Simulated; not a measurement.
Reactions of `[CH3][SnH2][I]`.

Program: an electronic-structure code. Geometries: PBE0-D4/def2-TZVP. ΔE: electronic, gas phase. CCSD(T)/CBS is the MP2 limit (def2-TZVPP, def2-QZVPP) plus CCSD(T) − MP2 in def2-TZVPP, frozen cores. This one scheme is used for every species, atoms too. Double bonds are as drawn, so ΔE can hold a change between cis and trans. DFT in def2-TZVPP. No spin–orbit coupling; open shells (•) take unrestricted orbitals. def2 core potentials past Kr. For Ge, I, Se, Sn outer-core shells are correlated without core-valence functions, so the limit isn't a true one: a few kJ/mol of doubt a bond, and 10 to 20 or more in all where bonds break to atoms. Scalar relativity is left out up to krypton. One conformer a species, not always the lowest.

| reaction | CCSD(T)/CBS(def2) (eV) |
| --- | --- |
| `[CH3][SnH2][I]` + H₂Se → `[CH3][SnH2][SeH]` + HI | 0.41 |
| `[CH3][SnH2][I]` + `N=CO` → `[CH3][SnH2][O]C=N` + HI | ? |
| `[CH3][SnH2][I]` + `C[SiH2]SS` → `C[SiH2]SSC` + `[SnH3][I]` | 0.34 |
| `[CH3][SnH2][I]` + `C=NC=N` → `C=[N][SnH2][CH3]` + `N=CI` | 1.60 |
| `[CH3][SnH2][I]` + `C=N` → `C=[N][SnH2][CH3]` + HI | 1.33 |
| `[CH3][SnH2][I]` + `CCB(N)F` → `[CH3][SnH2][B](N)F` + `CCI` | 1.75 |
| `[CH3][SnH2][I]` + `[AlH2][CH2]CI` → `[CH3][SnH2][CH2][AlH2]` + `ICI` | ? |
| `[CH3][SnH2][I]` → H• + `[CH3][SnH][I]`• | 3.43 |
| `[CH3][SnH2][I]` + `[OH][GeH2][SeH]` → `C[O][GeH2][SeH]` + `[SnH3][I]` | 0.95 |
| `[CH3][SnH2][I]` + `F/C=C/[SiH3]` → `[CH3][SnH2]/[CH]=C\F` + `[SiH3]I` | ? |

Question: Fill in the missing values. (Best estimate.)

Answer: The calculation gave: `[CH3][SnH2][I]` + `N=CO` → `[CH3][SnH2][O]C=N` + HI: +1.05 eV; `[CH3][SnH2][I]` + `[AlH2][CH2]CI` → `[CH3][SnH2][CH2][AlH2]` + `ICI`: +1.36 eV; `[CH3][SnH2][I]` + `F/C=C/[SiH3]` → `[CH3][SnH2]/[CH]=C\F` + `[SiH3]I`: +0.53 eV.

Largest T1 diagnostic: 0.014, for `[CH3][SnH2][O]C=N`.

Wall-clock times of runs on species here (2 to 13 atoms): PBE0-D4/def2-TZVPP single point (25 runs), 0.35 to 9 s each on 2 to 4 threads, plus one NVIDIA H100 GPU for one of the runs; CCSD(T)/def2-TZVPP single point (25 runs), 0.8 s to 14 min each on 2 to 4 threads, plus one NVIDIA H100 GPU for 2 of the runs. They ran on various AMD EPYC and Arm Neoverse processors (where recorded). Some hosts and some GPUs were shared, so the times are rough. The program was a development build.
